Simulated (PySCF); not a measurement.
# `[CH3][Al]([CH3])([CH3])<-[AsH3]`, C3H12AlAs

Cartesian coordinates in Å; atom numbers follow the order of the lines, from 1:
```xyz
17

Al   -0.004    0.002   -0.826
As   -0.055   -0.039    2.057
H     0.734    0.978    2.815
H     0.512   -1.116    2.927
H    -1.187    0.133    3.023
C     1.993    0.006   -0.826
H     2.465   -0.116   -1.806
H     2.387   -0.805   -0.198
H     2.392    0.942   -0.412
C    -0.998    1.733   -0.833
H    -1.101    2.228   -1.803
H    -0.508    2.461   -0.172
H    -2.018    1.602   -0.449
C    -0.996   -1.728   -0.887
H    -1.895   -1.673   -0.257
H    -0.383   -2.545   -0.482
H    -1.336   -2.064   -1.871
```

Method used: GIAO wB97X-D/def2-SVP magnetisability, rotational g tensor and spin-rotation constants, non-relativistic, gas phase (PySCF). Geometry: GFN2-xTB.

The calculation is non-relativistic, which matters for the atoms heavier than Zn.

(1) How diamagnetic is it, and how anisotropic?

(2) Split it along the inertial axes a, b, c into diamagnetic and paramagnetic parts about the centre of mass, with the quadrupole moment.

(3) And the rotational g tensor?

## Answers

(1) Isotropic -1596 × 10⁻³⁰ J/T², or -96.1 × 10⁻⁶ cm³/mol; principal values -1603, -1594, -1592 × 10⁻³⁰ J/T², anisotropy 10 × 10⁻³⁰ J/T² (root of half the summed squared differences of the principal values). The susceptibility is in cgs units.

(2) 
```csv
axis,χ (10⁻⁶ cm³/mol),diamagnetic (10⁻⁶ cm³/mol),paramagnetic (10⁻⁶ cm³/mol),summed x² of all electrons (Å²),quadrupole Θ (D Å)
a,-96.5,-666.5,570.0,185.0,+6.06
b,-96.0,-1118.2,1022.2,78.6,-3.03
c,-96.0,-1118.2,1022.2,78.6,-3.03
```
Anisotropies 2χaa − χbb − χcc = -1.1 and 2χbb − χaa − χcc = +0.5 × 10⁻⁶ cm³/mol. Θ is traceless in Buckingham's convention.

(3) 
| axis | rotational constant (GHz) | g | nuclear part | electronic part |
| --- | --- | --- | --- | --- |
| a | 2.4577 | -0.0046 | 0.6535 | -0.6582 |
| b | 1.1736 | +0.0004 | 0.5641 | -0.5636 |
| c | 1.1722 | +0.0004 | 0.5634 | -0.5630 |

Prolate top; isotopes 27Al, 75As, 12C, 1H; no vibrational averaging.

The PySCF run behind this (17 atoms in its input) took 27 s of wall time on one thread of Arm Neoverse V2, with a peak memory of 0.78 GiB. The host was shared, so the time is rough.
